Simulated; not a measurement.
All-electron atom: Fr18+ in [Xe] 4f14 5d1.

Method: Dirac Kohn-Sham, relativistic LDA (MacDonald-Vosko exchange, VWN5 correlation), spin-unpolarised, spherical densities, finite nucleus; open shells fill j = l - 1/2 first; Fermi nuclear charge, rms radius 5.6951 fm; computed with a radial shooting solver on a logarithmic mesh with Libxc functionals.

Energy parts (hartree):
| part | energy |
|---|---|
| total | -24140.8042 |
| kinetic | 28630.2176 |
| electron-nucleus | -60594.5326 |
| Hartree | 8173.5825 |
| exchange-correlation | -350.0717 |

Orbitals (lengths in bohr, moments of r in powers of bohr):
| orbital | occ. | eigenvalue (hartree) | <r^4> |
|---|---|---|---|
| 1s1/2 | 2 | -3701.493 | 2.676e-07 |
| 2s1/2 | 2 | -688.8609 | 0.00003724 |
| 2p1/2 | 2 | -664.3716 | 0.00002160 |
| 2p3/2 | 4 | -559.0483 | 0.00003731 |
| 3s1/2 | 2 | -180.4367 | 0.001327 |
| 3p1/2 | 2 | -169.1816 | 0.001134 |
| 3p3/2 | 4 | -145.2245 | 0.001692 |
| 3d3/2 | 4 | -126.8298 | 0.001084 |
| 3d5/2 | 6 | -121.7990 | 0.001219 |
| 4s1/2 | 2 | -53.90163 | 0.02760 |
| 4p1/2 | 2 | -48.88476 | 0.02840 |
| 4p3/2 | 4 | -42.76683 | 0.04105 |
| 4d3/2 | 4 | -34.59705 | 0.04416 |
| 4d5/2 | 6 | -33.44428 | 0.04899 |
| 4f5/2 | 6 | -22.69577 | 0.05565 |
| 4f7/2 | 8 | -22.40689 | 0.05845 |
| 5s1/2 | 2 | -20.87008 | 0.4547 |
| 5p1/2 | 2 | -18.90712 | 0.5298 |
| 5p3/2 | 4 | -17.34419 | 0.7180 |
| 5d3/2 | 1 | -14.29242 | 1.004 |
| 5d5/2 | 0 | -14.01935 | 1.083 |
| 6s1/2 | 0 | -10.98596 | 4.353 |
| 6p1/2 | 0 | -10.13681 | 5.203 |
| 6p3/2 | 0 | -9.53365 | 6.569 |

The highest occupied level is 5d3/2 at -388.92 eV. The electron density at the nucleus is 4.019e+06 e/bohr^3. Summed over all electrons, <r^2> = 12.13 bohr^2, which gives a Langevin (diamagnetic) susceptibility term of -9.61 x 10^-6 cm^3/mol. For comparison, the ionisation energy in NIST's Atomic Spectra Database is 400 eV (theoretical). In exact Kohn-Sham theory the highest level is minus the ionisation energy, but local and semilocal functionals leave it too shallow, through self-interaction and a potential that decays too fast; potentials with the right tail come closer.

Beside tabulated values, note that spin-unpolarised runs miss the spin-polarisation part of the exchange energy of open shells.

Run time: the calculation behind this took 0.16 s (wall time) on one thread (processor not recorded).
